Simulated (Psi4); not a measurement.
Psi4 was given this input:
```
memory 2 GB

molecule mol {
1 2
  C    -0.000000   -0.000000   -1.079034
  S     0.000000    0.000000    0.404638
}

set basis 6-31g**
set reference uks
set scf_type pk
set puream true
set d_convergence 1e-8
set dft_radial_points 99
set dft_spherical_points 590

energy('pbe')
print_variables()
```

What does this run give for the number of basis functions, total energy, nuclear repulsion energy, <S^2>?


- number of basis functions = 32
- total energy = -435.5571 Eh
- nuclear repulsion energy = 34.2401 Eh
- <S^2> = 0.778

These values belong to the state on which the SCF converged, which isn't shown to be the lowest.
